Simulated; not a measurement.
The uranium ion U38+, configuration [Kr] 4d10 4f8. All-electron calculation, scalar-relativistic Kohn-Sham, PBEsol, spin-polarised, spherical densities, finite nucleus; open shells are filled with parallel spins first (spin-orbit coupling, left out, can overturn this in heavy ions); Fermi nuclear charge, rms radius 5.8571 fm. Program: a radial shooting solver on a logarithmic mesh with Libxc functionals.

Normalised radial functions P(r) = r R(r), r in bohr:

| r | 4s down | 5s up | 5s down |
|---|---|---|---|
| 0.001523 | 0.3902 | 0.2346 | 0.2337 |
| 0.001967 | 0.4474 | 0.2689 | 0.2678 |
| 0.002541 | 0.5039 | 0.3029 | 0.3016 |
| 0.003283 | 0.5541 | 0.3329 | 0.3316 |
| 0.00424 | 0.5892 | 0.3538 | 0.3524 |
| 0.005477 | 0.5966 | 0.3580 | 0.3565 |
| 0.007075 | 0.5599 | 0.3355 | 0.3341 |
| 0.00914 | 0.4604 | 0.2750 | 0.2739 |
| 0.01181 | 0.2813 | 0.1666 | 0.1659 |
| 0.01525 | 0.0167 | 0.0067 | 0.0067 |
| 0.0197 | -0.3144 | -0.1926 | -0.1918 |
| 0.02545 | -0.6504 | -0.3934 | -0.3918 |
| 0.03314 | -0.8805 | -0.5273 | -0.5251 |
| 0.0428 | -0.8365 | -0.4918 | -0.4897 |
| 0.05529 | -0.4148 | -0.2254 | -0.2243 |
| 0.07142 | 0.3323 | 0.2316 | 0.2308 |
| 0.09226 | 1.0755 | 0.6597 | 0.6570 |
| 0.1192 | 1.2766 | 0.7099 | 0.7067 |
| 0.154 | 0.5592 | 0.1703 | 0.1692 |
| 0.1989 | -0.8142 | -0.6745 | -0.6721 |
| 0.2569 | -1.9437 | -1.0445 | -1.0421 |
| 0.3318 | -2.0682 | -0.3623 | -0.3665 |
| 0.4286 | -1.3399 | 0.9293 | 0.9198 |
| 0.5537 | -0.5336 | 1.6549 | 1.6510 |
| 0.7153 | -0.1214 | 1.2916 | 1.2975 |
| 0.9239 | -0.0139 | 0.5290 | 0.5347 |
| 1.193 | -0.0007 | 0.1067 | 0.1087 |
| 1.542 | 0.0000 | 0.0092 | 0.0095 |

4s down: eigenvalue -2687.3 eV, 3 radial nodes at r = 0.0155, 0.0643, 0.172 bohr, <r> = 0.311 bohr, 90 % of the charge inside 0.443 bohr. 5s up (empty): eigenvalue -1400.7 eV, 4 radial nodes at r = 0.0154, 0.0632, 0.162, 0.358 bohr, <r> = 0.569 bohr, 90 % of the charge inside 0.791 bohr. 5s down (empty): eigenvalue -1395.0 eV, 4 radial nodes at r = 0.0154, 0.0632, 0.162, 0.358 bohr, <r> = 0.571 bohr, 90 % of the charge inside 0.793 bohr.

Time and hardware: the calculation behind this needed 0.23 s on one thread (processor not recorded).
